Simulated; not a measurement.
Reactions of C$_{2}$H$_{2}$O$_{2}$, SMILES `O=CC=O`.

Calculated with an electronic-structure code (gas phase, PBE0-D4/def2-TZVP geometries, no zero-point term in ΔE). CBS: MP2 limit from def2 TZ/QZ plus the TZ coupled-cluster correction, frozen cores. This one scheme is used for every species. One conformer a species, not always the lowest.

```csv
reaction,HF/CBS(def2) (kJ/mol),CCSD(T)/CBS(def2) (kJ/mol)
`O=CC=O` + `O=CO` → `O=COC=O` + `C=O`,18,22
`O=CC=O` + `[SiH3]S` → `O=CS[SiH3]` + `C=O`,7,-13
`O=CC=O` + `OC1CC1` → `O=CC1(O)CC1` + `C=O`,-15,-26
`O=CC=O` + `C=CCO` → `C=CCOC=O` + `C=O`,-52,-47
```

Largest T1 diagnostic: 0.017, for `O=COC=O`.

Wall times of runs on species here: PBE0-D4/def2-TZVP vibrational analysis (9 runs), 4 s to 1.9 min each. They ran on 2 to 4 threads of various AMD EPYC, Arm Neoverse and Intel Xeon processors (where recorded). Some shared hosts; development build.
